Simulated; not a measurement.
```yaml
crystal:
  periodic: [false, false, false]
  atoms:
    - {symbol: Ru, position_ang: [-0.483380, 0.929394, -0.797245]}
    - {symbol: C, position_ang: [-2.358864, 1.179417, -0.796409]}
    - {symbol: O, position_ang: [-3.503812, 1.351928, -0.891080]}
    - {symbol: C, position_ang: [-0.171742, 0.720803, -2.652124]}
    - {symbol: O, position_ang: [-0.071823, 0.635453, -3.806502]}
    - {symbol: C, position_ang: [-0.080067, 2.770984, -0.775446]}
    - {symbol: O, position_ang: [0.144958, 3.909425, -0.788936]}
    - {symbol: Ru, position_ang: [1.798840, -0.867874, -0.834902]}
    - {symbol: C, position_ang: [2.788790, -2.153329, 0.099491]}
    - {symbol: O, position_ang: [3.408403, -2.939790, 0.685972]}
    - {symbol: C, position_ang: [1.810726, -1.777050, -2.509367]}
    - {symbol: O, position_ang: [1.838520, -2.346954, -3.517550]}
    - {symbol: C, position_ang: [3.230099, 0.294954, -1.316464]}
    - {symbol: O, position_ang: [4.096045, 1.004724, -1.613304]}
    - {symbol: Ru, position_ang: [-1.222844, -0.197235, 1.774501]}
    - {symbol: C, position_ang: [-1.562367, 1.362713, 2.814684]}
    - {symbol: O, position_ang: [-1.771632, 2.315073, 3.440277]}
    - {symbol: C, position_ang: [-0.755869, -1.362477, 3.164540]}
    - {symbol: O, position_ang: [-0.457768, -2.073669, 4.031606]}
    - {symbol: C, position_ang: [-3.060186, -0.694154, 1.696403]}
    - {symbol: O, position_ang: [-4.174998, -1.008808, 1.674319]}
    - {symbol: Te, position_ang: [1.273967, 0.728416, 1.287668]}
    - {symbol: Te, position_ang: [-0.714985, -1.781903, -0.370125]}
basis:
  gaussian: {orbitals: def2-mTZVPP, fitting: {mean_field: def2-universal-jkfit}}
hamiltonian: {xc: {name: HF}}
correlation: {method: mp2, frozen_orbitals: {Ru: 9}}
scf: {omitted_lower_state_checks: [starts]}
output: {forces: true}
```

```sh
$ dft run in.yaml --threads 2 --pin off --events-out ev --progress --plain --max-ram 32768MiB --backend cuda --devices 0, --max-vram 18GiB
```

Shortened log:

```
Functional definition: HF
Error: "frozen_orbitals" has no count for C
```

Q: What is wrong with this run?

A: Frozen orbitals are typed for one element alone, and the program wants a count for each (the count typed has to fit that element's core, too). The program refused the input.

The calculation behind this (23 atoms in its input) lasted 4.2 s of wall time on one NVIDIA H100 GPU, with 2 threads of AMD EPYC 7R13. The host and GPU were shared with other jobs. The program was a development build.
